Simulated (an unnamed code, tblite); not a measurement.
Forces on (Me2In-mu-CCH)2 (C8H14In2) at its PBE-D4/def2-SVP geometry. Charge 0, multiplicity 1.

In the def2 sets In takes a core potential; there is no spin–orbit coupling. The xTB rows come from tblite. Single mean-field runs in def2-TZVP are fitted with def2-universal-jkfit.

GFN2-xTB (tblite), largest force 2.08 eV/Å:

```xyz
24
positions Å, forces eV/Å
In    0.071   -0.353    1.601   -0.026    0.147   -0.661
C    -0.833   -2.297    1.943   -0.331   -0.708    0.119
C     1.028    1.270    2.678    0.350    0.596    0.387
C    -1.489    0.748    0.226   -1.843    0.912    0.336
C    -2.587    1.293    0.424    1.302   -0.646   -0.226
In   -0.071    0.353   -1.603    0.028   -0.140    0.652
C    -1.041   -1.278   -2.659   -0.349   -0.590   -0.374
C     0.834    2.289   -1.987    0.327    0.698   -0.131
C     1.499   -0.728   -0.229    1.858   -0.910   -0.258
C     2.605   -1.269   -0.384   -1.312    0.639    0.188
H    -1.219   -2.676    0.978    0.155    0.116    0.479
H    -0.078   -3.004    2.339   -0.409    0.284   -0.178
H    -1.670   -2.210    2.663    0.388   -0.113   -0.344
H     1.928    0.902    3.208   -0.418    0.241   -0.223
H     1.325    2.045    1.947   -0.110   -0.318    0.390
H     0.323    1.708    3.411    0.387   -0.164   -0.322
H    -3.546    1.769    0.597    0.729   -0.361   -0.137
H    -1.271   -2.077   -1.930    0.078    0.329   -0.390
H    -0.371   -1.680   -3.443   -0.371    0.145    0.351
H    -1.981   -0.925   -3.124    0.436   -0.233    0.189
H     1.697    2.177   -2.671   -0.401    0.125    0.323
H     1.181    2.709   -1.024   -0.137   -0.135   -0.478
H     0.092    2.975   -2.440    0.404   -0.275    0.208
H     3.572   -1.742   -0.520   -0.735    0.362    0.100
```

BLYP-D4/def2-TZVP (unnamed code), largest force 1.22 eV/Å:

```
In 0.005 -0.021 0.095
C -0.195 -0.413 0.050
C 0.205 0.355 0.209
C -1.074 0.533 0.193
C 0.601 -0.297 -0.111
In -0.004 0.020 -0.091
C -0.209 -0.355 -0.203
C 0.195 0.412 -0.060
C 1.083 -0.529 -0.153
C -0.607 0.295 0.083
H 0.123 0.113 0.328
H -0.253 0.223 -0.127
H 0.270 -0.037 -0.235
H -0.291 0.129 -0.169
H -0.093 -0.249 0.254
H 0.237 -0.137 -0.235
H 0.411 -0.205 -0.076
H 0.070 0.257 -0.253
H -0.224 0.124 0.253
H 0.305 -0.124 0.147
H -0.280 0.046 0.223
H -0.111 -0.127 -0.326
H 0.248 -0.216 0.147
H -0.415 0.204 0.058
```

r2SCAN-D4/def2-TZVP (unnamed code), largest force 1.48 eV/Å:

```
In -0.002 0.008 -0.033
C -0.088 -0.192 0.037
C 0.094 0.158 0.109
C -1.307 0.647 0.238
C 0.986 -0.488 -0.177
In 0.003 -0.008 0.035
C -0.097 -0.159 -0.107
C 0.088 0.192 -0.041
C 1.318 -0.644 -0.184
C -0.994 0.484 0.140
H 0.181 0.171 0.473
H -0.374 0.331 -0.191
H 0.401 -0.055 -0.350
H -0.432 0.191 -0.252
H -0.138 -0.367 0.364
H 0.350 -0.202 -0.350
H 0.544 -0.270 -0.100
H 0.106 0.378 -0.363
H -0.332 0.184 0.377
H 0.452 -0.183 0.220
H -0.415 0.067 0.332
H -0.163 -0.191 -0.471
H 0.367 -0.321 0.220
H -0.548 0.269 0.076
```

Wall-clock times with 24 atoms in the input: BLYP-D4/def2-TZVP single point in the unnamed code, 3.4 s on one NVIDIA H100 GPU, with 2 threads; r2SCAN-D4/def2-TZVP single point in the unnamed code, 4.3 s on one NVIDIA H100 GPU, with 2 threads. They ran on 2 threads of AMD EPYC 7R13, plus one NVIDIA H100 GPU. The hosts and some GPUs were shared, and the unnamed code was a development build.
